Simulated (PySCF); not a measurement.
## Field gradients at the hydrogen positions

GaMe2(OAc), C₄H₉GaO₂.
Z-matrix (Å and degrees, PBE0-D3(BJ)/def2-SVP geometry), rows numbered from 1:
```
Ga
C   1  1.9564
H   2  1.0996  1  110.73
H   2  1.1007  1  111.06  3  -120.57
H   2  1.1012  1  110.45  3   119.94
C   1  1.9567  2  132.97  3   174.86
H   6  1.0998  1  110.46  2   173.18
H   6  1.1008  1  111.19  2    52.85
H   6  1.1011  1  110.71  2   -66.87
O   1  2.0436  2  110.08  3    29.49
C  10  1.2661  1   88.74  2  -103.13
C  11  1.4932 10  121.00  1   178.75
O  11  1.2663 10  118.06  1     0.15
H  12  1.0966 11  110.48 10    28.14
H  12  1.1012 11  108.34 10   -90.20
H  12  1.0967 11  110.41 10   151.64
```

Level: PBE0/pcSseg-1 (pcSseg-2 on Ga) (PySCF, non-relativistic); Q(2H) = 0.00286 b; rigid geometry, the same for H and D, with no vibrational averaging.

Task: Tabulate Vzz, the asymmetry η and χzz = 234.96 MHz × Q × Vzz for every hydrogen position.

Result: 
```tsv
atom	bonded to	bond length (Å)	Vzz (au)	η	χzz (kHz)
H3	C2	1.100	0.3017	0.04	203
H4	C2	1.101	0.3006	0.04	202
H5	C2	1.101	0.2998	0.04	201
H7	C6	1.100	0.3011	0.04	202
H8	C6	1.101	0.3003	0.04	202
H9	C6	1.101	0.3000	0.04	202
H14	C12	1.097	0.2941	0.03	198
H15	C12	1.101	0.2894	0.04	194
H16	C12	1.097	0.2939	0.03	198
```

Geometry: PBE0-D3(BJ)/def2-SVP, one conformer, isolated molecule. The calculation is non-relativistic, for gallium too. The small basis limits the accuracy of the gradients.

Time and hardware: the PBE0/pcSseg-1 Ga:pcSseg-2 NMR shielding run behind this (16 atoms in its input) took 1.8 min (wall time) on one thread of Intel Xeon at 2.5 GHz, with a peak memory of 1.1 GiB. The host was shared, so the time is rough.
